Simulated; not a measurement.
Nb4+, 37 electrons, occupied as [Ar] 3d10 4s1.75 4p6 4d1 5p0.25 (fractional occupations, a model configuration). Method: scalar-relativistic Kohn-Sham, PBE, spin-polarised, spherical densities, finite nucleus; open shells are filled with parallel spins first (spin-orbit coupling, left out, can overturn this in heavy ions); Fermi nuclear charge, rms radius 4.324 fm; computed with a radial shooting solver on a logarithmic mesh with Libxc functionals.

Local quantities along the radius. ELF = 1/(1 + alpha^2) is the electron localisation function; alpha = (tau - tau_W)/tau_unif compares the Pauli kinetic energy density with that of the uniform gas (summed over spins); s = |grad rho|/(2 (3 pi^2)^(1/3) rho^(4/3)) is the reduced gradient; -r V(r) is the screened charge that the Kohn-Sham potential of spin up presents (atomic units); 4 pi r^2 rho is in e/bohr. tau is taken from the large components.

r (bohr),ELF,alpha,s,-r V(r),4 pi r^2 rho
0.003291,0.999,0.02380,0.4996,40.42,6.136
0.0038,0.999,0.02500,0.4914,40.33,7.745
0.004354,0.999,0.02646,0.4864,40.22,9.594
0.005029,0.999,0.02842,0.4838,40.10,11.95
0.005807,0.999,0.03096,0.4840,39.95,14.75
0.006707,0.999,0.03424,0.4871,39.78,18.04
0.007684,0.999,0.03826,0.4926,39.60,21.59
0.008874,0.998,0.04386,0.5016,39.38,25.78
0.01025,0.997,0.05140,0.5140,39.13,30.34
0.01174,0.996,0.06108,0.5291,38.86,34.83
0.01356,0.994,0.07535,0.5491,38.54,39.56
0.01566,0.991,0.09591,0.5736,38.17,43.97
0.01809,0.984,0.1263,0.6028,37.76,47.69
0.02072,0.972,0.1695,0.6344,37.32,50.23
0.02393,0.946,0.2399,0.6711,36.81,51.60
0.02764,0.890,0.3510,0.7073,36.23,51.47
0.03166,0.791,0.5135,0.7340,35.62,50.08
0.03657,0.630,0.7668,0.7409,34.92,47.73
0.04223,0.455,1.094,0.7062,34.13,45.27
0.04877,0.339,1.398,0.6156,33.27,43.75
0.05588,0.307,1.504,0.4916,32.38,44.08
0.06453,0.355,1.348,0.3673,31.38,46.82
0.07452,0.477,1.046,0.2971,30.31,51.74
0.08538,0.616,0.7889,0.2903,29.23,57.25
0.09861,0.726,0.6145,0.3301,27.99,62.03
0.1139,0.772,0.5427,0.3991,26.67,63.64
0.1315,0.752,0.5737,0.4818,25.27,60.87
0.1507,0.654,0.7273,0.5543,23.88,54.71
0.174,0.465,1.072,0.5843,22.35,46.75
0.201,0.307,1.504,0.5062,20.76,40.64
0.2302,0.284,1.586,0.3465,19.25,38.88
0.2659,0.405,1.212,0.2225,17.70,41.39
0.3071,0.601,0.8155,0.2185,16.14,45.75
0.3546,0.734,0.6013,0.2942,14.61,47.93
0.4063,0.779,0.5329,0.4026,13.22,45.33
0.4692,0.752,0.5740,0.5443,11.87,37.59
0.5419,0.623,0.7783,0.7031,10.64,27.36
0.6209,0.390,1.250,0.8136,9.586,18.67
0.717,0.210,1.942,0.7440,8.586,12.79
0.8281,0.232,1.818,0.4901,7.758,10.45
0.9564,0.480,1.041,0.3702,7.122,10.05
1.096,0.723,0.6192,0.4400,6.568,9.680
1.265,0.804,0.4939,0.6145,6.044,8.316
1.461,0.767,0.5510,0.8609,5.596,6.092
1.674,0.627,0.7720,1.175,5.243,3.890
1.934,0.357,1.342,1.614,4.950,2.077
2.233,0.129,2.597,2.133,4.752,0.9881
2.579,0.048,4.431,2.572,4.625,0.4560
2.955,0.034,5.368,2.835,4.530,0.2329
3.412,0.035,5.223,3.324,4.450,0.1210
3.941,0.034,5.338,4.564,4.412,0.05925
4.515,0.021,6.756,6.978,4.384,0.02547
5.214,0.008,11.50,12.15,4.310,0.007962
6.022,0.001,26.34,23.48,4.208,0.001770
6.954,0.000,81.54,51.06,4.118,0.0002652

On this mesh the ELF has minima near r = 0.056, 0.23, 0.72 bohr, which separate the shells, and maxima near 0.11 (0.77), 0.41 (0.78), 1.3 (0.80).

Cost: the calculation behind this took 0.29 s on one thread (processor not recorded).
